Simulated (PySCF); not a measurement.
CH₁₁NOSi₃. Atoms are numbered in the order given.

```xyz
17

C     -2.0977    -1.7489     0.5009
Si    -1.1214    -0.4556    -0.4476
Si    -1.1837     1.6147     0.6825
O      0.4544    -0.9768    -0.6162
Si     2.0313    -0.4495    -0.4911
N      2.2124     1.0244     0.3841
H     -3.1582    -1.4579     0.5765
H     -2.0424    -2.7231    -0.0113
H     -1.6997    -1.8744     1.5203
H     -1.7217    -0.2771    -1.8057
H     -0.5599     1.5149     2.0374
H     -2.6089     2.0321     0.8753
H     -0.4971     2.7029    -0.0771
H      2.5545    -0.2128    -1.8622
H      2.7783    -1.5161     0.2223
H      2.0982     1.9349    -0.0475
H      2.1554     1.0785     1.3953
```

Coordinates come from a B3LYP-D3(BJ)/def2-SVP optimisation. The structure was generated by enumeration; whether it is a known compound was not checked. One conformer was computed; it need not be the lowest.

Computed with PBE/def2-TZVP (PySCF).

ESP charges are fitted to the potential on shells at 1.4 to 2.0 van der Waals radii. Atomic charges (e):

```json
[
 {"atom": "C1", "ESP fit": "…", "Löwdin": "-0.46", "IAO": "-0.74", "meta-Löwdin": "-0.60", "Mulliken": "-0.45"},
 {"atom": "Si2", "ESP fit": "0.83", "Löwdin": "0.04", "IAO": "0.87", "meta-Löwdin": "0.76", "Mulliken": "0.35"},
 {"atom": "Si3", "ESP fit": "…", "Löwdin": "0.08", "IAO": "0.19", "meta-Löwdin": "0.11", "Mulliken": "-0.04"},
 {"atom": "O4", "ESP fit": "-0.52", "Löwdin": "0.02", "IAO": "-0.85", "meta-Löwdin": "-0.80", "Mulliken": "-0.32"},
 {"atom": "Si5", "ESP fit": "0.67", "Löwdin": "0.04", "IAO": "1.04", "meta-Löwdin": "0.89", "Mulliken": "0.36"},
 {"atom": "N6", "ESP fit": "-1.06", "Löwdin": "-0.23", "IAO": "-0.84", "meta-Löwdin": "-0.71", "Mulliken": "-0.57"},
 {"atom": "H7", "ESP fit": "0.19", "Löwdin": "0.13", "IAO": "0.16", "meta-Löwdin": "0.14", "Mulliken": "0.13"},
 {"atom": "H8", "ESP fit": "0.20", "Löwdin": "0.13", "IAO": "0.17", "meta-Löwdin": "0.14", "Mulliken": "0.14"},
 {"atom": "H9", "ESP fit": "0.21", "Löwdin": "0.13", "IAO": "0.16", "meta-Löwdin": "0.13", "Mulliken": "0.13"},
 {"atom": "H10", "ESP fit": "…", "Löwdin": "-0.03", "IAO": "-0.14", "meta-Löwdin": "-0.11", "Mulliken": "-0.04"},
 {"atom": "H11", "ESP fit": "-0.01", "Löwdin": "-0.03", "IAO": "-0.10", "meta-Löwdin": "-0.07", "Mulliken": "-0.03"},
 {"atom": "H12", "ESP fit": "-0.02", "Löwdin": "-0.03", "IAO": "-0.09", "meta-Löwdin": "-0.07", "Mulliken": "-0.02"},
 {"atom": "H13", "ESP fit": "-0.02", "Löwdin": "-0.03", "IAO": "-0.09", "meta-Löwdin": "-0.07", "Mulliken": "-0.03"},
 {"atom": "H14", "ESP fit": "…", "Löwdin": "-0.04", "IAO": "-0.15", "meta-Löwdin": "-0.12", "Mulliken": "-0.04"},
 {"atom": "H15", "ESP fit": "…", "Löwdin": "-0.04", "IAO": "-0.15", "meta-Löwdin": "-0.11", "Mulliken": "-0.04"},
 {"atom": "H16", "ESP fit": "…", "Löwdin": "0.16", "IAO": "0.28", "meta-Löwdin": "0.24", "Mulliken": "0.24"},
 {"atom": "H17", "ESP fit": "…", "Löwdin": "0.16", "IAO": "0.27", "meta-Löwdin": "0.24", "Mulliken": "0.23"}
]
```

Q: Fill in the missing entries. (Estimate from the structure and the level; the computed values follow.)

A: 
- C1, ESP fit: -0.80
- Si3, ESP fit: -0.13
- H10, ESP fit: -0.18
- H14, ESP fit: -0.11
- H15, ESP fit: -0.09
- H16, ESP fit: 0.42
- H17, ESP fit: 0.42

Q: Give the Mayer and Wiberg (Löwdin basis) orders of the bonds. (Estimate from the structure and the level; the computed values follow.)

A: 
| bond | Mayer | Wiberg |
|---|---|---|
| C1–Si2 | 1.01 | 1.23 |
| Si2–Si3 | 0.93 | 1.09 |
| Si2–O4 | 1.16 | 1.55 |
| O4–Si5 | 1.15 | 1.56 |
| Si5–N6 | 1.22 | 1.57 |
| C1–H7 | 0.94 | 0.90 |
| C1–H8 | 0.94 | 0.90 |
| C1–H9 | 0.95 | 0.90 |
| Si2–H10 | 0.91 | 0.89 |
| Si3–H11 | 0.93 | 0.96 |
| Si3–H12 | 0.93 | 0.95 |
| Si3–H13 | 0.94 | 0.96 |
| Si5–H14 | 0.94 | 0.93 |
| Si5–H15 | 0.94 | 0.93 |
| N6–H16 | 0.91 | 0.95 |
| N6–H17 | 0.92 | 0.95 |
